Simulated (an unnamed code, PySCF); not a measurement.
CH4BCl3O (SMILES CO.ClB(Cl)Cl), singlet, at a GFN2-xTB geometry, with bond 8-5 at 1.4 times its length. Base run: CASSCF(2,2)/STO-3G in PySCF.

PySCF was given this input:
```python
from pyscf import gto, scf, mcscf
import numpy

mol = gto.Mole()
mol.atom = '''
    B     0.094127   -0.110585    0.209448
    Cl   -0.206039    1.577453    0.832759
    Cl    1.686160   -0.802748    0.722654
    Cl   -1.313364   -1.215358    0.328490
    C    -0.710946    0.710064   -2.176583
    O     0.340248    0.082858   -1.426546
    H    -0.903075    1.719671   -1.811975
    H    -1.956543   -0.145649   -1.980470
    H    -0.426833    0.721940   -3.227233
    H     1.168754    0.580334   -1.526021
'''
mol.basis = 'sto-3g'
mol.charge = 0
mol.spin = 0
mol.verbose = 4
mol.build()

mf = scf.RHF(mol)
mf.kernel()
mc = mcscf.CASSCF(mf, 2, 2)
mc.fix_spin_(ss=0.0)
mc.kernel()
occ = numpy.linalg.eigvalsh(mc.fcisolver.make_rdm1(mc.ci, mc.ncas, mc.nelecas))[::-1]
ss = mc.fcisolver.spin_square(mc.ci, mc.ncas, mc.nelecas)[0]
print('natural occupations', occ.round(4), ' <S^2>', round(ss, 4))
```

Programs used: unnamed code, PySCF; a row that names a program was run with it.

The base run was repeated with changes; each row names its change, and settings that it needs were set with it.

| change | ΔE vs base (kcal/mol) | natural occupations | <S^2> of the state | outcome |
|---|---|---|---|---|
| base | 0.000 | 2.00 0.00 | 0.00 | converged |
| orbitals = fixed (CASCI); correction = SC-NEVPT2 | -103.4 | 2.00 0.00 | 0.00 | converged |
| orbitals = fixed (CASCI) | 0.000 | 2.00 0.00 | 0.00 | converged |
| code = unnamed; correction = SC-NEVPT2, all electrons | -115.6 | - | - | converged |
| start = MP2 natural orbitals | -24.49 | 1.92 0.08 | 0.00 | converged |
| conv_tol = 1e-5 | 0.000 | 2.00 0.00 | 0.00 | converged |
| active space = 2 electrons, 4 orbitals | -6.93 | 1.98 0.02 0.00 0.00 | 0.00 | converged |
| fix_spin_ = off | 0.000 | 2.00 0.00 | 0.00 | converged |
| active space = 4 electrons, 6 orbitals | -15.47 | 1.98 1.98 0.02 0.02 0.00 0.00 | 0.00 | converged |
| active space = 8 electrons, 6 orbitals | - | - | - | not converged |
| correction = SC-NEVPT2 | -103.4 | 2.00 0.00 | 0.00 | converged |

Active orbitals are taken around the Fermi level unless the row says otherwise; CASSCF can end in different local minima, and two programs can end on different orbitals. State-averaged rows give the lowest state.
